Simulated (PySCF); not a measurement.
C₄H₁₂GaN₂, charge +1. Atoms are numbered in the order given.

```xyz
19

Ga     0.0000     0.0000     0.0000
N      0.0000     0.0000     1.7683
C     -0.8776     0.8776     2.5517
C      0.8776    -0.8776     2.5517
H     -1.5464     0.2708     3.1991
H     -0.2708     1.5464     3.1991
H     -1.5102     1.5102     1.8990
H      1.5464    -0.2708     3.1991
H      0.2708    -1.5464     3.1991
H      1.5102    -1.5102     1.8990
N      0.0000     0.0000    -1.7683
C     -0.8776    -0.8776    -2.5517
C      0.8776     0.8776    -2.5517
H     -1.5464    -0.2708    -3.1991
H     -0.2708    -1.5464    -3.1991
H     -1.5102    -1.5102    -1.8990
H      1.5464     0.2708    -3.1991
H      0.2708     1.5464    -3.1991
H      1.5102     1.5102    -1.8990
```
Charge +1, spin multiplicity 1.

The structure is a stationary point at PBE-D3(BJ)/def2-SVP. The spin state was assumed, not searched. The isomer is the one that the SMILES or the coordinates give; other isomers of the formula were not compared. Other conformers were not sampled.

Level of theory: TDA-PBE0/def2-SVPD run with PySCF 2.14.0.

Vertical excitations; the highest root listed may be one member of a degenerate set. The molecule is in vacuum. State labels are in the subgroup D2.

Computed lowest excited states:
```json
[
 {"state": "S1", "symmetry": "B2", "energy (eV)": "3.74", "λ (nm)": "331", "f": "0.016", "main pairs": "HOMO−1→LUMO (degenerate set)"},
 {"state": "S2", "symmetry": "B3", "energy (eV)": "3.74", "λ (nm)": "331", "f": "0.016", "main pairs": "HOMO→LUMO (degenerate set)"},
 {"state": "S3", "symmetry": "B1", "energy (eV)": "4.68", "λ (nm)": "265", "f": "0.000", "main pairs": "HOMO→LUMO+1 50 %, HOMO−1→LUMO+2 50 %"},
 {"state": "S4", "symmetry": "A", "energy (eV)": "4.72", "λ (nm)": "263", "f": "0.000", "main pairs": "HOMO−1→LUMO+1 50 %, HOMO→LUMO+2 50 %"},
 {"state": "S5", "symmetry": "B1", "energy (eV)": "5.34", "λ (nm)": "232", "f": "0.246", "main pairs": "HOMO−1→LUMO+2 42 %, HOMO→LUMO+1 42 %, HOMO−2→LUMO 14 %"},
 {"state": "S6", "symmetry": "A", "energy (eV)": "5.47", "λ (nm)": "227", "f": "0.000", "main pairs": "HOMO→LUMO+2 47 %, HOMO−1→LUMO+1 47 %"},
 {"state": "T1", "symmetry": "B2", "energy (eV)": "3.16", "λ (nm)": "392", "f": "0", "main pairs": "HOMO−1→LUMO (degenerate set)"},
 {"state": "T2", "symmetry": "B3", "energy (eV)": "3.16", "λ (nm)": "392", "f": "0", "main pairs": "HOMO→LUMO (degenerate set)"}
]
```
Triplets are in the Tamm–Dancoff approximation.
